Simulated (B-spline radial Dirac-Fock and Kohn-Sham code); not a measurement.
## Elastic scattering of 995 eV positrons by neutral radium

The computed values come from a radial finite-basis atomic code: relativistic (Dirac) partial waves in the static field of the Dirac-Fock atom, without polarisation or absorption potentials.

| θ (°) | dσ/dΩ (Å²/sr) |
| --- | --- |
| 0 | 155 |
| 10 | 6.72 |
| 20 | 0.933 |
| 30 | 0.310 |
| 40 | 0.142 |
| 50 | 0.0785 |
| 60 | 0.0487 |
| 70 | 0.0329 |
| 80 | 0.0236 |
| 90 | 0.0179 |
| 100 | 0.0141 |
| 110 | 0.0115 |
| 120 | 0.00973 |
| 130 | 0.00848 |
| 140 | 0.00759 |
| 150 | 0.00698 |
| 160 | 0.00658 |
| 170 | 0.00635 |
| 180 | 0.00628 |

**Question.** What integrated cross sections go with this distribution?

**Answer.** The total elastic cross section is 4.21 Å², the first transport cross section 0.281 Å² and the second, weighted with (3/2) sin²θ, 0.531 Å². The mean deflection is ⟨1 − cos θ⟩ = 0.0668, and 1.6 % of the collisions scatter beyond 90°.
